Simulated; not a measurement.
A set of 12 reactions (substitution), with CCSD(T)/CBS values in kJ/mol:

```csv
reaction,ΔE
`C#CCCCC` + `[CH3][SbH][OH]` → `CC[O][SbH][CH3]` + `C#CCC`,43.2
`COB(O)C(C)C` + `CCCCN` → `CCCCNC(C)C` + `COBO`,48.3
`CCB(C)F` + `OC(=S)S` → `CCOC(=S)S` + `CBF`,91.5
`O[SiH2][SiH2]CF` + HBr → `FCBr` + `O[SiH2][SiH3]`,29.2
`C=C(F)N[SiH3]` + HBr → `C=C(F)Br` + `N[SiH3]`,36.9
`CB(C)BN` + `[F][Al]([F])[SH]` → `C[S][Al]([F])[F]` + `CBBN`,67.5
`C=CN=O` + `C=CCO` → `C=CCOC=C` + `N=O`,43.6
`CC1[SiH2]B1Cl` + `[CH3][In]([OH])[Cl]` → `C[O][In]([CH3])[Cl]` + `ClB1C[SiH2]1`,54.5
`ClC1=CCB1` + H–F → `FC1=CCB1` + HCl,30.3
`CCC(O)=S` + `C[NH][Al]([Cl])[Cl]` → `CC[N](C)[Al]([Cl])[Cl]` + `OC=S`,45.7
`CC1B[SiH2]1` + `[NH]=[W](=[NH])([OH])[OH]` → `C[O][W](=[NH])(=[NH])[OH]` + `B1C[SiH2]1`,50.7
`C/C=C(\O)[SiH3]` + HCl → `O/C([SiH3])=C\Cl` + CH₄,2.5
```

Isolated molecules relaxed with PBE0-D4/def2-TZVP; ΔE leaves out vibrations. CBS: MP2 limit from def2 TZ/QZ plus the TZ coupled-cluster correction, frozen cores. This one scheme is used for every species. Double bonds are as drawn, so ΔE can hold a change between cis and trans. Functionals use def2-TZVPP. B3LYP here is the variant with VWN-RPA as its local correlation; programs differ in this. def2 core potentials past Kr. For Br, In, Sb, W outer-core shells are correlated without core-valence functions, which leaves a few kJ/mol of doubt a bond. Scalar relativity is left out up to krypton. Each species was taken in one conformer, which may not be the lowest.

**Question.** Give the mean, mean absolute and largest difference (level minus CCSD(T)/CBS, kJ/mol) for: PBE0-D4, B3LYP-D4, ωB97X-V, B2PLYP, PBE0, HF/def2-TZVPP, CCSD/def2-TZVPP, CCSD(T)/def2-TZVPP, HF/def2-QZVPP, MP2/def2-QZVPP, SCS-MP2/def2-QZVPP, HF/CBS(def2), MP2/CBS(def2), CCSD/CBS(def2). (Estimate.)

**Answer.** The program gave:
```tsv
level	mean	mean absolute	largest
PBE0-D4	-0.4	2.6	-6.6
B3LYP-D4	-3.9	5.3	-10.6
ωB97X-V	-3.4	4.5	-13.9
B2PLYP	-2.7	3.7	-8.8
PBE0	-0.4	3.5	-9.7
HF/def2-TZVPP	-4.6	9.1	-23.9
CCSD/def2-TZVPP	-1.2	3.2	-8.9
CCSD(T)/def2-TZVPP	-1.5	2.4	-5.8
HF/def2-QZVPP	-4.6	9.1	-23.8
MP2/def2-QZVPP	2.0	3.0	11.3
SCS-MP2/def2-QZVPP	-0.9	1.8	-3.3
HF/CBS(def2)	-4.6	9.1	-23.8
MP2/CBS(def2)	2.7	3.8	13.7
CCSD/CBS(def2)	0.3	1.6	-3.1
```

The largest T1 diagnostic in the set is 0.020, for `[NH]=[W](=[NH])([OH])[OH]` (customary mark 0.02).

CCSD(T)/CBS is a level of theory with its own doubt, and the functionals carry their triple-zeta basis error, so these figures describe this set and don't rank the functionals.

Wall times of runs on species here (2 to 25 atoms): PBE0-D4/def2-TZVPP single point (46 runs), 0.15 to 8.5 s each on 2 to 4 threads, plus one NVIDIA H100 GPU for 6 of the runs; wB97X-V/def2-TZVPP single point (46 runs), 0.4 to 20 s each on 2 to 4 threads, plus one NVIDIA H100 GPU for 6 of the runs; PBE0-D4/def2-TZVP relaxation (46 runs), 0.65 s to 2.6 min each on 2 to 4 threads, plus one NVIDIA H100 GPU for 6 of the runs; PBE0-D4/def2-TZVP vibrational analysis (32 runs), 1.2 s to 4.4 min each on 2 to 4 threads, plus one NVIDIA H100 GPU for one of the runs. They ran on various AMD EPYC, Arm Neoverse and Intel Xeon processors (where recorded). Some hosts and some GPUs were shared with other jobs. The program was a development build.
